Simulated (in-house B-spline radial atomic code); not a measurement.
RPA and G0W0 for Bh, [Rn] 5f14 6d5 7s2, highest spin, as one setting changes: the share of exact exchange in the PBE hybrid start. A dash marks a level of low quasi-particle weight. Computed with a B-spline radial code for spherical atoms: all electrons, scalar-relativistic (spin-free one-electron X2C), finite nucleus, each spin shell either full or empty, empty states to l = 9 with an (l + 1/2)⁻⁴ tail; G0W0 by contour deformation at full frequency.

Without the two-electron picture change, the correlation of inner shells comes somewhat too large for so heavy an element.

```
share of exact exchange in the PBE hybrid start  mean-field level (eV)  G0W0 level (eV)  RPA correlation (Eh)
                                              0                 -5.279                -               -10.367
                                            0.1                 -5.782                -               -10.297
                                            0.2                 -6.259   7s down -8.993               -10.229
                                            0.3                 -6.489   7s down -8.945               -10.163
                                            0.4                 -6.717   7s down -8.890                 -10.1
                                            0.5                      ?                ?                     ?
                                            0.6                      ?                ?                     ?
                                            0.7                 -7.391   7s down -8.704               -9.9181
                                            0.8                 -7.611   7s down -8.638               -9.8604
                                            0.9                 -7.829   7s down -8.572               -9.8041
                                              1                 -8.045   7s down -8.505               -9.7489
```

**Question.** What belongs in the row for 0.5?

**Answer.** mean-field level (eV): -6.944; G0W0 level (eV): 7s down -8.831; RPA correlation (Eh): -10.038.

**Question.** What belongs in the row for 0.6?

**Answer.** mean-field level (eV): -7.168; G0W0 level (eV): 7s down -8.768; RPA correlation (Eh): -9.9771.

Timing: 10 timed runs behind this took 27 to 31 s of wall time each (median 28 s), on one thread of Arm Neoverse N1. The hosts were shared, so the times are rough.
